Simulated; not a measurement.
cis-V(NH3)2(acac)2 (C₁₀H₂₀N₂O₄V), 37 atoms. Hardware: 2 threads of AMD EPYC 7R13 on a shared host and a share (18 GiB) of an NVIDIA H100 80GB HBM3.

Correlated methods freeze 21 core orbitals; core or outer-core shells of V are correlated, in sets that lack core-valence functions. Single mean-field runs in def2-TZVP are fitted with def2-universal-jkfit.

(1) How many basis functions does each of these runs have, and roughly what does it cost? r2SCAN-D4/def2-TZVP, charge 0 quartet, energy, from earlier orbitals; PBE0-D4/def2-SVP, charge 0 quartet, energy, from earlier orbitals; RPA@PBE/def2-SVP, charge 0 quartet, energy, from earlier orbitals; MP2/def2-SVP, charge 0 quartet, energy, from earlier orbitals; PBE-D4/def2-TZVP, charge 0 quartet, energy and forces, from earlier orbitals; PBE0-D4/def2-TZVP, charge 0 quartet, energy, from earlier orbitals; PBE-D4/def2-SVP, charge 0 quartet, relaxation, 25 steps; PBE0-D4/def2-SVP, charge 0 quartet, energy with a search over starts; PBE-D4/def2-SVP, charge 0 quartet, energy, from earlier orbitals; HF/STO-3G, charge 0 quartet, energy; B2PLYP/def2-TZVP, charge 0 quartet, energy, from earlier orbitals.

Results:

(1) Other jobs shared the machine, so times can vary by a factor of up to 3.

```json
{"run": "HF/STO-3G, charge 0 quartet, energy", "functions": "118", "fitting or Cholesky vectors": "1703", "wall time": "4.6 s", "peak host memory (GiB)": "0.78"}
{"run": "MP2/def2-SVP, charge 0 quartet, energy, from earlier orbitals", "functions": "355", "fitting or Cholesky vectors": "3665", "wall time": "8 s", "peak host memory (GiB)": "0.96"}
{"run": "PBE0-D4/def2-TZVP, charge 0 quartet, energy, from earlier orbitals", "functions": "661", "fitting or Cholesky vectors": "1836", "wall time": "8 s", "peak host memory (GiB)": "1.2"}
{"run": "PBE-D4/def2-SVP, charge 0 quartet, energy, from earlier orbitals", "functions": "355", "fitting or Cholesky vectors": "4038", "wall time": "8.5 s", "peak host memory (GiB)": "1.1"}
{"run": "PBE0-D4/def2-SVP, charge 0 quartet, energy, from earlier orbitals", "functions": "355", "fitting or Cholesky vectors": "3665", "wall time": "8.5 s", "peak host memory (GiB)": "1.1"}
{"run": "PBE-D4/def2-TZVP, charge 0 quartet, energy and forces, from earlier orbitals", "functions": "661", "fitting or Cholesky vectors": "1836", "wall time": "8.5 s", "peak host memory (GiB)": "1.1"}
{"run": "r2SCAN-D4/def2-TZVP, charge 0 quartet, energy, from earlier orbitals", "functions": "661", "fitting or Cholesky vectors": "1836", "wall time": "10 s", "peak host memory (GiB)": "1.3"}
{"run": "RPA@PBE/def2-SVP, charge 0 quartet, energy, from earlier orbitals", "functions": "355", "fitting or Cholesky vectors": "3665", "wall time": "10 s", "peak host memory (GiB)": "1.9"}
{"run": "B2PLYP/def2-TZVP, charge 0 quartet, energy, from earlier orbitals", "functions": "661", "fitting or Cholesky vectors": "1836", "wall time": "12 s", "peak host memory (GiB)": "3.3"}
{"run": "PBE0-D4/def2-SVP, charge 0 quartet, energy with a search over starts", "functions": "355", "fitting or Cholesky vectors": "3665", "wall time": "12 s", "peak host memory (GiB)": "1.1"}
{"run": "PBE-D4/def2-SVP, charge 0 quartet, relaxation, 25 steps", "functions": "355", "fitting or Cholesky vectors": "4038", "wall time": "2.1 min", "peak host memory (GiB)": "1.1"}
```
